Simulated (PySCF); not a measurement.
PySCF was given this input:
```python
from pyscf import gto, scf, dft

mol = gto.M(
    atom='''
O    -2.30991040    0.16261397    0.32350552
C    -1.11853851    0.07874331    0.15665256
C    -0.19376152    1.26653046    0.28011446
C     1.06928310    1.12646069   -0.57215067
C     1.78605069   -0.12573509   -0.25013838
C     1.01961696   -1.27351588    0.27959790
C    -0.43509445   -1.22226002   -0.19204248
H    -0.74557191    2.17538625    0.03401302
H     0.08950526    1.33091202    1.33516272
H     1.72187303    1.99176583   -0.42130000
H     0.77448763    1.14772450   -1.63394651
H     2.84732669   -0.20044721   -0.39877126
H     1.48075649   -2.21722578   -0.02723183
H     1.02631754   -1.27449828    1.38174174
H    -1.01805368   -2.05122986    0.21298471
H    -0.46269552   -1.30464002   -1.28289701
''',
    basis='sto-3g',
    spin=1,
    verbose=4,
)

mf = dft.UKS(mol)
mf.xc = 'm062x'
mf.kernel()
```

### Question
Give the HOMO energy at the level M062X/STO-3G (PySCF).

### Answer
-4.85 eV

### Question
What is the computed <S^2> (M062X/STO-3G)?

### Answer
0.756

### Question
Give the Mulliken (on the basis functions themselves) charges in atom order at the level M062X/STO-3G.

### Answer
O1 -0.20, C2 0.18, C3 -0.16, C4 -0.14, C5 -0.05, C6 -0.14, C7 -0.16, H8 0.08, H9 0.08, H10 0.08, H11 0.07, H12 0.06, H13 0.08, H14 0.07, H15 0.08, H16 0.08

### Question
What total energy does M062X/STO-3G give?

### Answer
-305.3386 Eh

### Question
What is the computed nuclear repulsion energy (M062X/STO-3G)?

### Answer
300.3353 Eh

### Question
Estimate the dipole moment that M062X/STO-3G returns for this input.

### Answer
1.71 D

These values belong to the state on which the SCF converged, which isn't shown to be the lowest.
